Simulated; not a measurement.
Reactions of `C=CC[Si](F)(F)F`.

Calculated with an electronic-structure code (gas phase, PBE0-D4/def2-TZVP geometries, no zero-point term in ΔE). CCSD(T)/CBS adds triple-zeta CCSD(T) − MP2 to the extrapolated MP2 energy (def2 sets, frozen cores). This one scheme is used for every species, atoms too. For atomizations the MP2-based limit and the directly extrapolated one differ by several kJ/mol either way, and by 10 to 25 for some Ge, Se and Sn compounds, so smaller differences from it don't rank the levels. DFT in def2-TZVPP. No spin–orbit coupling; open shells (•) take unrestricted orbitals. Spin–orbit coupling would lower the free atoms: a little for C, F, Si. def2 core potentials past Kr. Bonds to I, Se are less sure, by a few kJ/mol each and by 10 to 20 or more in all where they break to atoms, as the def2 sets lack core-valence functions. Scalar relativity is left out up to krypton. Each species was taken in one conformer, which may not be the lowest.

```json
{"reaction": "`C=CC[Si](F)(F)F` + `F[Si](F)(F)S` → `F[Si](F)(F)S[Si](F)(F)F` + `C=CC`", "ωB97X-V (kJ/mol)": "-42", "B2PLYP (kJ/mol)": "-40"}
{"reaction": "`C=CC[Si](F)(F)F` + H₂Se → `F[Si](F)(F)[SeH]` + `C=CC`", "ωB97X-V (kJ/mol)": "-44", "B2PLYP (kJ/mol)": "-46"}
{"reaction": "`C=CC[Si](F)(F)F` + `C#CO` → `C#COC=C` + `C[Si](F)(F)F`", "ωB97X-V (kJ/mol)": "13", "B2PLYP (kJ/mol)": "10"}
{"reaction": "`C=CC[Si](F)(F)F` + H₂ → `C[Si](F)(F)F` + `C=C`", "ωB97X-V (kJ/mol)": "-60", "B2PLYP (kJ/mol)": "-67"}
{"reaction": "`C=CC[Si](F)(F)F` + `N=C=O` → `O=C=N[Si](F)(F)F` + `C=CC`", "ωB97X-V (kJ/mol)": "-87", "B2PLYP (kJ/mol)": "-94"}
{"reaction": "`C=CC[Si](F)(F)F` → `C=C[Si](F)(F)F` + `[CH2]` (triplet)", "ωB97X-V (kJ/mol)": "454", "B2PLYP (kJ/mol)": "432"}
{"reaction": "`C=CC[Si](F)(F)F` → 3 C• + 3 F• + 5 H• + Si•", "ωB97X-V (kJ/mol)": "5254", "B2PLYP (kJ/mol)": "5207"}
{"reaction": "`C=CC[Si](F)(F)F` + `F[SiH](F)F` → `F[Si](F)(F)[Si](F)(F)F` + `C=CC`", "ωB97X-V (kJ/mol)": "39", "B2PLYP (kJ/mol)": "41"}
{"reaction": "`C=CC[Si](F)(F)F` + HI → `F[Si](F)(F)I` + `C=CC`", "ωB97X-V (kJ/mol)": "-58", "B2PLYP (kJ/mol)": "-61"}
{"reaction": "`C=CC[Si](F)(F)F` + H₂ → `C=CC[SiH](F)F` + H–F", "ωB97X-V (kJ/mol)": "138", "B2PLYP (kJ/mol)": "139"}
```

Problem. Give the CCSD(T)/CBS values in the same order. (An estimate is asked.)

Solution. The calculation gave: -42, -46, 17, -60, -90, 442, 5270, 45, -62, 137 kJ/mol.

Largest T1 diagnostic: 0.018, for `N=C=O`.

Wall times of runs on species here (2 to 12 atoms): PBE0-D4/def2-TZVPP single point (21 runs), 0.05 to 7.5 s each on 2 to 4 threads, plus one NVIDIA H100 GPU for one of the runs; wB97X-V/def2-TZVPP single point (21 runs), 0.15 to 16 s each on 2 to 4 threads, plus one NVIDIA H100 GPU for one of the runs; PBE0-D4/def2-TZVP relaxation (21 runs), 0.15 to 63 s each on 2 to 4 threads, plus one NVIDIA H100 GPU for 2 of the runs; PBE0-D4/def2-TZVP vibrational analysis (20 runs), 0.15 s to 5.9 min each on 2 to 4 threads, plus one NVIDIA H100 GPU for 2 of the runs. They ran on various AMD EPYC, Arm Neoverse and Intel Xeon processors (where recorded). Some hosts and some GPUs were shared, so the times are rough. The program was a development build.
